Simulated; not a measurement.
Values are calculated unless marked as measured or tabulated.
Kinetic energies: the exact non-interacting value of the Kohn-Sham orbitals and orbital-free approximations, as 100 (|E| - |E exact|)/|E exact|, negative where the magnitude is too small. Species: Rh4+ [Kr] 4d5; At2+ [Hg] 6p3; He+ 1s1; Mg [Ne] 3s2; No [Rn] 5f14 7s2. Level of theory: non-relativistic Kohn-Sham, exchange-only B88, spin-polarised, spherical densities, point nucleus (a radial shooting solver on a logarithmic mesh with Libxc functionals). Every spin shell is full or empty, so the densities are truly spherical. Functionals are evaluated on that one density, not self-consistently.

[
 {"functional": "exact (hartree)", "Rh4+": "4682.33", "At2+": "21266.0", "He+": "1.99513", "Mg": "199.632", "No": "32789.9"},
 {"functional": "Thomas-Fermi", "Rh4+": "-5.46", "At2+": "-4.51", "He+": "-8.65", "Mg": "-7.94", "No": "-4.26"},
 {"functional": "von Weizsacker", "Rh4+": "-56.90", "At2+": "-65.32", "He+": "0.00", "Mg": "-33.77", "No": "-67.39"},
 {"functional": "TF + vW", "Rh4+": "+37.64", "At2+": "+30.17", "He+": "+91.35", "Mg": "+58.29", "No": "+28.35"},
 {"functional": "TF + vW/9", "Rh4+": "-0.67", "At2+": "-0.66", "He+": "+2.46", "Mg": "-0.58", "No": "-0.63"},
 {"functional": "TF + vW/5", "Rh4+": "+3.16", "At2+": "+2.42", "He+": "+11.35", "Mg": "+5.31", "No": "+2.26"},
 {"functional": "LC94", "Rh4+": "+0.08", "At2+": "+0.04", "He+": "+1.99", "Mg": "+0.06", "No": "+0.04"},
 {"functional": "APBEK", "Rh4+": "+0.14", "At2+": "+0.06", "He+": "+1.85", "Mg": "+0.20", "No": "+0.06"},
 {"functional": "revAPBEK", "Rh4+": "+0.33", "At2+": "+0.19", "He+": "+2.74", "Mg": "+0.62", "No": "+0.18"},
 {"functional": "Perdew 92", "Rh4+": "-0.66", "At2+": "-0.65", "He+": "+2.49", "Mg": "-0.57", "No": "-0.63"},
 {"functional": "Thakkar", "Rh4+": "-0.52", "At2+": "-0.78", "He+": "+2.20", "Mg": "-0.05", "No": "-0.84"},
 {"functional": "Pearson", "Rh4+": "-0.94", "At2+": "-0.81", "He+": "-2.57", "Mg": "-2.01", "No": "-0.76"},
 {"functional": "LKT", "Rh4+": "+20.04", "At2+": "+15.56", "He+": "+62.18", "Mg": "+34.05", "No": "+14.53"},
 {"functional": "DePristo-Kress", "Rh4+": "-0.06", "At2+": "-0.19", "He+": "+2.54", "Mg": "-0.13", "No": "-0.20"},
 {"functional": "Ernzerhof", "Rh4+": "-0.37", "At2+": "-0.46", "He+": "+6.27", "Mg": "+0.17", "No": "-0.45"}
]

Timing: 5 timed runs behind this took 0.08 to 0.49 s of wall time each (median 0.27 s), on one thread (processor not recorded).
